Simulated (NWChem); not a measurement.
System: C2H5FOSi; SMILES F[C@@H]1CO[SiH2]1

Here is an NWChem input.

```
start job
memory heap 200 mb stack 900 mb global 1100 mb
geometry units angstroms noautoz
  F      0.331214     1.903820     0.305186
  C      0.016724     0.819058    -0.475583
  C     -1.287300     0.110716    -0.052013
  O     -0.828147    -1.211321     0.263780
  Si     0.804773    -0.858292    -0.011575
  H      0.025812     1.131273    -1.532780
  H     -2.054730     0.068035    -0.843771
  H     -1.717218     0.613478     0.832114
  H      1.668174    -0.868531     1.203474
  H      1.425027    -1.693984    -1.080639
end
basis spherical
  * library def2-tzvp
end
dft
  xc xpbe96 cpbe96
  iterations 150
  semidirect filesize 400000000
  mulliken
end
task dft energy
```

NWChem printed, in part:

```
             Northwest Computational Chemistry Package (NWChem) 7.3.0
             --------------------------------------------------------

 C1  symmetry detected

                             Geometry "geometry" -> ""
                             -------------------------

 Output coordinates in angstroms (scale by  1.889725989 to convert to a.u.)

  No.       Tag          Charge          X              Y              Z
 ---- ---------------- ---------- -------------- -------------- --------------
    1 F                    9.0000     0.27944113     1.91113420     0.29045707
    2 C                    6.0000     0.00726153     0.81055885    -0.48405242
    3 C                    6.0000    -1.27598953     0.06270329    -0.06498525
    4 O                    8.0000    -0.77593058    -1.24092437     0.26490035
    5 Si                  14.0000     0.84658311    -0.83613903    -0.00057230
    6 H                    1.0000     0.01450745     1.11473697    -1.54360396
    7 H                    1.0000    -2.03520972    -0.01148083    -0.86231367
    8 H                    1.0000    -1.72937578     0.55775671     0.81173745
    9 H                    1.0000     1.70007099    -0.80839948     1.22118838
   10 H                    1.0000     1.50268605    -1.65905257    -1.05808647

 Effective nuclear repulsion energy (a.u.)     239.4632998807

  pbe96 is a nonlocal functional; adding pw91lda local functional.

                                 NWChem DFT Module
                                 -----------------

 Summary of "ao basis" -> "ao basis" (spherical)
 ------------------------------------------------------------------------------
       Tag                 Description            Shells   Functions and Types
 ---------------- ------------------------------  ------  ---------------------
 F                         def2-tzvp                11       31   5s3p2d1f
 C                         def2-tzvp                11       31   5s3p2d1f
 O                         def2-tzvp                11       31   5s3p2d1f
 Si                        def2-tzvp                13       37   5s5p2d1f
 H                         def2-tzvp                 4        6   3s1p

            General Information
            -------------------
          SCF calculation type: DFT
          Wavefunction type:  closed shell.
          No. of atoms     :    10
          No. of electrons :    48
           Alpha electrons :    24
            Beta electrons :    24
          Charge           :     0
          Spin multiplicity:     1
          Use of symmetry is: off; symmetry adaption is: off
          Maximum number of iterations: 150
          AO basis - number of functions:   191
                     number of shells:    77
          Convergence on energy requested:  1.00D-06
          Convergence on density requested:  1.00D-05
          Convergence on gradient requested:  5.00D-04

              XC Information
              --------------
          PerdewBurkeErnzerhof Exchange Functional  1.000
            Perdew 1991 LDA Correlation Functional  1.000 local
           PerdewBurkeErnz. Correlation Functional  1.000 non-local

             Grid Information
             ----------------
          Grid used for XC integration:  medium
          Radial quadrature: Mura-Knowles
          Angular quadrature: Lebedev.
          Tag              B.-S. Rad. Rad. Pts. Rad. Cut. Ang. Pts.
          ---              ---------- --------- --------- ---------
          F                   0.50       49          11.0       434
          C                   0.70       49          10.0       434
          O                   0.60       49          10.0       434
          Si                  1.10       88          10.0       590
          H                   0.35       45          12.0       434
          Grid pruning is: on
          Number of quadrature shells:   509
          Spatial weights used:  Erf1

      Superposition of Atomic Density Guess
      -------------------------------------

 Sum of atomic energies:        -540.87949852

      Non-variational initial energy
      ------------------------------

 Total energy =    -543.109290
 1-e energy   =   -1222.639172
 2-e energy   =     440.066582
 HOMO         =      -0.305119
 LUMO         =       0.005516

------------------------------------------------------------
EAF file 0: "./job.aoints.0" size=833617920 bytes
------------------------------------------------------------
               write      read    awrite     aread      wait
               -----      ----    ------     -----      ----
     calls:     1590         0         0         0         0
   data(b): 8.34e+08  0.00e+00  0.00e+00  0.00e+00
   time(s): 0.00e+00  0.00e+00  0.00e+00  0.00e+00  0.00e+00
rate(mb/s): 0.00e+00  0.00e+00
------------------------------------------------------------

     ---------------------------------------------
      Total Density - Mulliken Population Analysis
     ---------------------------------------------

    Atom       Charge   Shell Charges
 -----------   ------   -------------------------------------------------------
    1 F    9     9.38   0.77  1.20  0.61  1.00  0.31  2.33  2.31  0.83  0.00  0.01  0.00
    2 C    6     5.95   0.86  1.12  0.53  0.68  0.11  1.05  1.23  0.25  0.02  0.09  0.01
    3 C    6     5.95   0.86  1.12  0.53  0.65  0.10  1.09  1.20  0.29  0.02  0.08  0.01
    4 O    8     8.73   0.79  1.18  0.59  0.97  0.25  1.99  2.19  0.73  0.00  0.02  0.00
    5 Si  14    13.27   2.00  0.59  1.39  0.85  0.44  4.11  1.73  0.49  1.06  0.32  0.13  0.11  0.04
    6 H    1     0.88   0.24  0.46  0.15  0.02
    7 H    1     0.87   0.25  0.46  0.14  0.02
    8 H    1     0.87   0.24  0.46  0.15  0.02
    9 H    1     1.05   0.23  0.54  0.28  0.01
   10 H    1     1.05   0.22  0.54  0.28  0.01

[...]
```

Level: PBE/def2-TZVP. Geometry: optimised at PBE0/def2-SVP.
